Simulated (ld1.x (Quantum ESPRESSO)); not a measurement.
**u(r) = r·R(r): atom against pseudo-atom (thorium)**

Columns: radius, all-electron u(r) and pseudo u(r) of the 6p shell (level -23.33 eV) of thorium in the configuration [Xe] 4f14 5d10 5f0 6s2 6p6 6d2 7s2 7p0; PBE, scalar-relativistic, TM scheme, ld1.x (Quantum ESPRESSO) 7.5.

```csv
r (bohr),all-electron,pseudo
0.185,0.0548,0.0131
0.370,0.1181,0.0538
0.555,-0.4140,0.1253
0.740,-0.3761,0.2320
0.925,-0.0000,0.3746
1.110,0.3941,0.5418
1.295,0.6745,0.7043
1.480,0.8247,0.8220
1.665,0.8704,0.8677
1.850,0.8451,0.8448
2.035,0.7781,0.7781
2.220,0.6912,0.6912
2.405,0.5986,0.5986
2.590,0.5090,0.5090
2.775,0.4270,0.4270
2.960,0.3546,0.3546
3.145,0.2922,0.2922
3.330,0.2392,0.2392
3.515,0.1949,0.1949
3.700,0.1582,0.1582
3.885,0.1279,0.1279
4.070,0.1031,0.1031
4.255,0.0829,0.0829
4.440,0.0665,0.0665
4.625,0.0532,0.0532
4.810,0.0425,0.0425
```

Question: How many radial nodes do the two functions have?

Answer: The all-electron 6p function has n − l − 1 = 4 (the table is too coarse to show those close to the nucleus); the pseudo-wave has 0, since the states of the same l below it are removed with the core.

Question: At about which radius was the pseudo-wave matched?

Answer: 2.05 bohr. The columns agree to 0.0005 from 1.85 bohr on; several derivatives are matched, so the curves merge somewhat inside the radius.

Question: Is the pseudo-wave norm-conserving?

Answer: Yes: the TM scheme keeps the norm inside the radius equal to the all-electron one, which fixes the energy derivative of the logarithmic derivative at the level.

Timing: the run behind this took 2.5 s on one thread (processor not recorded).
